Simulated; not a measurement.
Gas-phase electronic energies from the program, PBE0-D4/def2-TZVP geometries. CBS: MP2 limit from def2 TZ/QZ plus the TZ coupled-cluster correction, frozen cores. Functionals use def2-TZVPP. B3LYP here is the variant with VWN-RPA as its local correlation; programs differ in this. Scalar relativity is left out up to krypton. Each species was taken in one conformer, which may not be the lowest.

Consider the formal exchange of groups at the Si–C bond: `C=NC[SiH3]` + `C[O][ZnH]` → `[SiH3]C[O][ZnH]` + `C=NC`.

```tsv
level	ΔE (kJ/mol)	difference from CCSD(T)/CBS
PBE-D4	0.8	-2.9
r2SCAN-D4	1.7	-2.0
PBE0-D4	2.8	-0.9
B3LYP-D4	4.2	0.5
ωB97X-V	4.0	0.3
ωB97M-V	3.0	-0.7
B2PLYP	6.3	2.6
PBE	2.0	-1.7
r2SCAN	1.8	-1.9
PBE0	3.7	0.0
B3LYP	6.2	2.5
HF/def2-TZVPP	10.9	7.2
MP2/def2-TZVPP	7.8	4.1
SCS-MP2/def2-TZVPP	8.0	4.3
CCSD/def2-TZVPP	6.0	2.3
CCSD(T)/def2-TZVPP	4.5	0.8
HF/def2-QZVPP	11.0	7.3
MP2/def2-QZVPP	7.4	3.7
SCS-MP2/def2-QZVPP	7.7	4.0
HF/CBS(def2)	11.0	7.3
MP2/CBS(def2)	7.0	3.3
CCSD/CBS(def2)	5.2	1.5
CCSD(T)/CBS	3.7	0
```

Largest T1 diagnostic among the species: 0.017.

In def2-TZVPP, CCSD(T) changes the Hartree–Fock value by −6.4 kJ/mol (the triples alone add −1.5 kJ/mol) and MP2 by −3.1 kJ/mol.

Wall times of runs on species here (7 to 11 atoms): PBE-D4/def2-TZVPP single point (4 runs), 1.7 to 3.6 s each on 2 to 4 threads; CCSD(T)/def2-TZVPP single point (2 runs), 21 s to 7.4 min each on 2 threads. They ran on AMD EPYC 7R13 or Arm Neoverse V1 (where recorded). Some hosts were shared with other jobs. The program was a development build.
